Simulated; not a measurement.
Species: Ac+. Configuration: [Rn] 7s2 (the NIST ground configuration). All-electron calculation, scalar-relativistic Kohn-Sham, LB94 model potential, spin-polarised, spherical densities, finite nucleus; Fermi nuclear charge, rms radius 5.6697 fm. Program: a radial shooting solver on a logarithmic mesh with Libxc functionals.

Radial electron density D(r) = 4 pi r^2 rho(r):

```
   r/bohr * D(r) (the largest magnitude, 173, reaches the edge; | marks zero)
0.0007768 |   *
0.0009044 |    *
 0.001061 |     *
 0.001245 |       *
 0.001462 |         *
 0.001701 |           *
 0.001997 |             *
 0.002343 |                *
  0.00275 |                   *
 0.003201 |                      *
 0.003756 |                          *
 0.004408 |                              *
 0.005173 |                                 *
 0.006022 |                                    *
 0.007067 |                                      *
 0.008294 |                                       *
 0.009733 |                                        *
  0.01133 |                                       *
   0.0133 |                                     *
   0.0156 |                                    *
  0.01831 |                                   *
  0.02149 |                                    *
  0.02502 |                                       *
  0.02936 |                                            *
  0.03445 |                                                  *
  0.04043 |                                                      *
  0.04706 |                                                      *
  0.05523 |                                                   *
  0.06481 |                                              *
  0.07606 |                                           *
  0.08854 |                                            *
   0.1039 |                                                 *
   0.1219 |                                                    *
   0.1431 |                                                 *
   0.1666 |                                         *
   0.1955 |                                 *
   0.2294 |                               *
   0.2692 |                                  *
   0.3134 |                                    *
   0.3678 |                                *
   0.4316 |                       *
   0.5065 |               *
   0.5944 |            *
   0.6919 |          *
    0.812 |         *
   0.9529 |      *
    1.118 |    *
    1.302 |   *
    1.528 |  *
    1.793 | *
    2.104 |*
    2.449 |*
    2.874 |*
    3.373 *
    3.958 *
    4.608 *
    5.407 *
    6.345 *
    7.446 *
    8.669 *
    10.17 *
```

D(r) has 4 maxima, at r = 0.00913, 0.0445, 0.124, 0.308 bohr, and minima at 0.0182, 0.0785, 0.220 bohr, inside which lie 1.85, 10.91, 30.18 electrons.

Run time: the run behind this took 10 s of wall time on one thread (processor not recorded).
